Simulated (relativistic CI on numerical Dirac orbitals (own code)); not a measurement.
## Level scheme of Pa10+

Calculated at this level of theory: Dirac-Coulomb-Breit CI, orbitals from a KLI potential per configuration, QED by a radiative potential, unscaled Slater integrals (own radial code, finite nucleus).

Configurations in the expansion (outside the closed core [Xe] 4f14): 5d¹⁰6s²6p, 5d¹⁰6s²5f, 5d¹⁰6s6p², 5d¹⁰6s²6d, 5d¹⁰6p³, 5d¹⁰6s6p6d, 5d¹⁰6s5f², 5d¹⁰6s6p5f, 5d¹⁰6s²6f, 5d¹⁰6s²7s, 5d¹⁰6p²5f, 5d¹⁰6s²6g, 5d¹⁰6s6p6f, 5d⁹6s²6p5f, 5d¹⁰6s²7p, 5d¹⁰6p²6d, 5d¹⁰6s²5g, 5d¹⁰6s6d², 5d¹⁰6s6p6g, 5d¹⁰6s²7d, 5d¹⁰6s6p7s, 5d¹⁰6p5f6d, 5d¹⁰6p²7s, 5d¹⁰6s5f6f, 5d¹⁰6s²8s, 5d¹⁰6s6d7s, 5d¹⁰6p5f7s, 5d¹⁰6p5f², 5d¹⁰5f³, 5d¹⁰5f²6d, 5d¹⁰5f²6f, 5d¹⁰6s5f6d, 5d¹⁰5f6d², 5d¹⁰6p6d², 5d¹⁰6d³, 5d¹⁰6d²6f, 5d¹⁰6s5f7s, 5d¹⁰5f6d7s, 5d¹⁰5f²7s, 5d¹⁰6s5f5g, 5d¹⁰5f5g6d, 5d¹⁰5f²5g, 5d¹⁰6p6f², 5d¹⁰5f6f², 5d¹⁰6d6f², 5d¹⁰6f³. Double excitations out of closed p, d and f shells are left out; levels of such configurations are missing from the list, as are those of other unlisted configurations, and high levels can miss mixing partners. Some configurations lack a partner that the ground configuration has and come out too high, among them 5d⁹6s²6p5f, 5d¹⁰6s²7s, 5d¹⁰6s²6g, 5d¹⁰6s²7p, 5d¹⁰6s²5g.

The lowest level is 5d¹⁰6s²6p ²P°1/2, with 99 % of that term; Hund's rules for 5d¹⁰6s²6p give ²P° with J = 1/2, in agreement.

```
No.  Configuration  Term     J  E (cm⁻¹)    %  Lifetime (s)
  1      5d¹⁰6s²6p   ²P°   1/2         0   99              
  2      5d¹⁰6s²6p   ²P°   3/2     99355   98      1.02e-04
  3      6s6p²(3P)    ⁴P   1/2    156372   68      6.04e-10
  4      5d¹⁰6s²5f   ²F°   5/2    161088   98      1.45e-04
  5      5d¹⁰6s²5f   ²F°   7/2    167536   99      7.61e-03
  6      6s6p²(3P)    ⁴P   3/2    232550   93      4.81e-09
  7      6s6p²(1D)    ²D   5/2    247938   49      1.33e-09
  8      6s6p²(1D)    ²D   3/2    268220   67      6.76e-11
  9      6s6p²(3P)    ²P   1/2    276227   71      2.79e-11
 10     5d¹⁰6s6p5f    ⁴G   5/2    295283   66      8.05e-09
 11     5d¹⁰6s6p5f    ⁴G   7/2    303510   45      4.64e-09
 12     5d¹⁰6s6p5f    ⁴F   3/2    310398   59      4.58e-10
 13     5d¹⁰6s6p5f    ²F   7/2    310504   37      1.11e-09
 14     5d¹⁰6s6p5f    ⁴F   5/2    312703   34      7.95e-10
 15     5d¹⁰6s6p5f    ⁴G   9/2    317042   40      1.23e-09
 16     5d¹⁰6s6p5f    ²F   5/2    325609   42      1.03e-09
 17     5d¹⁰6s6p5f    ²G   7/2    328702   58      6.20e-10
 18      6s6p²(3P)    ⁴P   5/2    338288   36      5.05e-10
 19      5d¹⁰6s²6d    ²D   3/2    345390   77      1.77e-11
 20      5d¹⁰6s²6d    ²D   5/2    367881   63      2.56e-11
 21      6s6p²(1S)    ²S   1/2    378452   68      4.79e-11
 22      6s6p²(3P)    ²P   3/2    380819   61      2.15e-11
 23     5d¹⁰6s6p5f    ⁴F   7/2    394082   48      2.55e-09
 24     5d¹⁰6s6p5f    ⁴F   9/2    396029   49      6.40e-08
 25     5d¹⁰6s6p5f    ⁴F   5/2    397482   40      6.43e-10
 26     5d¹⁰6s6p5f    ⁴G  11/2    401543  100      1.27e-04
 27     5d¹⁰6s6p5f    ⁴D   3/2    401892   79      9.35e-10
 28     5d¹⁰6s6p5f    ⁴D   1/2    404514  100      2.42e-07
 29     5d¹⁰6s6p5f    ²F   7/2    406134   45      1.32e-09
 30     5d¹⁰6s6p5f    ²F   5/2    412477   42      1.70e-10
 31     5d¹⁰6s6p5f    ²G   9/2    415377   83      2.77e-09
 32     5d¹⁰6s6p5f    ²D   3/2    428294   77      1.25e-10
 33     5d¹⁰6s6p5f    ²F   5/2    435291   70      2.98e-11
 34     5d¹⁰6s6p5f    ²G   7/2    435995   74      3.13e-11
 35     5d¹⁰6s6p5f    ²F   7/2    440348   71      2.78e-11
 36        5d¹⁰6p³   ²P°   3/2    441657   36      4.39e-11
 37     5d¹⁰6s6p5f    ²G   9/2    442087   87      3.12e-11
 38     5d¹⁰6s6p5f    ²D   3/2    448242   88      1.87e-11
 39     5d¹⁰6s6p5f    ²D   5/2    454244   79      1.87e-11
 40      6s5f²(3H)    ⁴H   7/2    459191   97      1.47e-08
 41      6s5f²(3H)    ⁴H   9/2    461748   96      1.78e-07
 42      6s5f²(3H)    ⁴H  11/2    465275   99      1.73e-04
 43      6s5f²(3F)    ⁴F   3/2    466233   97      2.63e-08
 44      5d¹⁰6s²7s    ²S   1/2    467249   98      1.20e-11
 45      6s5f²(3F)    ⁴F   5/2    467942   97      1.45e-08
 46      6s5f²(3H)    ⁴H  13/2    469224   99      5.74e-04
 47      6s5f²(3F)    ⁴F   7/2    470192   97      1.20e-07
 48      6s5f²(3F)    ⁴F   9/2    471694   82      4.07e-06
 49     5d¹⁰6s6p6d   ⁴F°   3/2    477615   80      7.99e-11
 50      6s5f²(3H)    ²H   9/2    479023   57      1.54e-08
 51      6s5f²(1G)    ²G   7/2    479838   85      1.79e-09
 52     5d¹⁰6s6p6d   ⁴F°   5/2    482951   31      1.53e-10
 53      6s5f²(1G)    ²G   9/2    483152   51      1.43e-08
 54      6s5f²(3F)    ²F   5/2    485467   59      5.70e-10
 55      6s5f²(3H)    ²H  11/2    486557   91      4.30e-04
 56      6s5f²(3P)    ⁴P   1/2    486606   98      2.00e-08
 57      6s5f²(3P)    ⁴P   3/2    487732   93      4.28e-09
 58      6s5f²(3P)    ⁴P   5/2    488477   63      2.04e-09
 59      6s5f²(3F)    ²F   7/2    492251   91      1.39e-09
 60      6s5f²(1D)    ²D   3/2    493280   81      2.95e-10
 61      6s5f²(1I)    ²I  13/2    493711   99      2.07e-04
 62      6s5f²(1I)    ²I  11/2    494078   92      1.56e-04
 63      6s5f²(1D)    ²D   5/2    496627   67      2.83e-10
 64     5d¹⁰6s6p6d   ⁴F°   5/2    496856   26      5.79e-11
 65      6p²(1S)5f   ²F°   7/2    501602   23      7.02e-11
 66     5d¹⁰6s6p6d   ⁴P°   5/2    502404   21      3.59e-11
 67      6s5f²(3P)    ²P   1/2    505696   97      3.10e-09
 68      6s5f²(3P)    ²P   3/2    508756   94      1.67e-09
 69     5d¹⁰6s6p6d   ⁴D°   3/2    509481   35      1.14e-11
 70     5d¹⁰6s6p6d   ⁴D°   1/2    510451   68      1.04e-11
```

Energies count from the lowest computed level; ° marks odd parity; lifetimes are radiative, by E1, M1, E2, M2, E3 decay to levels of this space only. Percentages are summed over parent terms; the parents shown are those of the largest component, closed shells are left out there.

The mean weight of the leading LS term, summed over parents, in these 70 levels is 71 %, and that of the leading jj configuration (from the same eigenvectors) 78 %.

At this charge transitions that keep the count of f electrons are usually good to a few per cent. Levels and lines within the n = 5 or 6 shells can be off by up to 10 % or somewhat more, and those that change n by about 2 %, since core polarisation is missing. Levels that differ in their count of f electrons can be misplaced by several ten thousand cm⁻¹, since the correlation energy of f electrons is missing or only estimated; rates across such gaps can be off by orders of magnitude.

LS names give the leading component of a level, which can be under half, so a name can repeat, a term be missing and a line seem to break the LS rules.

Timing: the calculation behind this took 8.8 s of wall time on one thread of Intel Xeon Platinum 8488C (Sapphire Rapids). The host was shared, so the time is rough.
